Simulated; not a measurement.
`F[SiH2]C[SiH](F)F` → `FC[SiH2]F` + `F[SiH]` at 500 K and 1 bar (silylene formation by 1,1-elimination).

Computed with an electronic-structure code on PBE0-D4/def2-TZVP structures; ΔE is electronic, products minus reactants. CBS: MP2 limit from def2 TZ/QZ plus the TZ coupled-cluster correction, frozen cores. This one scheme is used for every species. Each species was taken in one conformer, which may not be the lowest.

| species | CCSD(T)/CBS energy (Eh) | H − E (kJ/mol) | S (J/(mol·K)) |
| --- | --- | --- | --- |
| `F[SiH2]C[SiH](F)F` | -918.82142 | 217.4 | 466.1 |
| `FC[SiH2]F` | -529.16787 | 166.0 | 357.9 |
| `F[SiH]` | -389.46371 | 40.7 | 260.3 |

H − E and S are ideal-gas, rigid-rotor, harmonic terms from PBE0-D4/def2-TZVP, for one conformer and one mirror image of each species. 1 Eh = 2625.50 kJ/mol, R = 8.31446 J/(mol·K).

**Question.** By hand: ΔE, ΔH, ΔS and ΔG.

**Answer.** ΔE = (-529.16787) + (-389.46371) − (-918.82142) = 0.18984 Eh = 498.4 kJ/mol. Δ(H − E) = 166.0 + 40.7 − 217.4 = -10.7, so ΔH = 487.7 kJ/mol. ΔS = 357.9 + 260.3 − 466.1 = 152.1 J/(mol·K). ΔG = 487.7 − 500 × (152.1)/1000 = 411.6 kJ/mol.

**Question.** By hand: the equilibrium constant, and the temperature at which ΔG would vanish if ΔH and ΔS stayed fixed.

**Answer.** log₁₀ K = −ΔG/(RT ln 10) = -43.0. ΔG = 0 at ΔH/ΔS = 3206 K, far beyond where these terms or the molecules hold.

The number of gas molecules changes by +1, which sets the sign of ΔS. A doubt of 5 kJ/mol in ΔE shifts log₁₀ K by 0.5 here. Other conformers and mirror images would add mixing entropy, several J/(mol·K) or more a flexible species. Modes under 60 cm⁻¹, often nearly free rotors, make the harmonic entropy too high. These are equilibria of isolated gas molecules and say nothing of rates. Largest T1 diagnostic: 0.015 (customary marks: 0.02 for closed shells, 0.045 for open ones).

Wall times of runs on species here (3 to 11 atoms): PBE0-D4/def2-TZVP relaxation (3 runs), 3 to 32 s each; PBE0-D4/def2-TZVP vibrational analysis (3 runs), 3.7 s to 2.6 min each. They ran on 2 to 4 threads of Arm Neoverse V1 or Intel Xeon at 2.6 GHz (where recorded). Some hosts were shared with other jobs. The program was a development build.
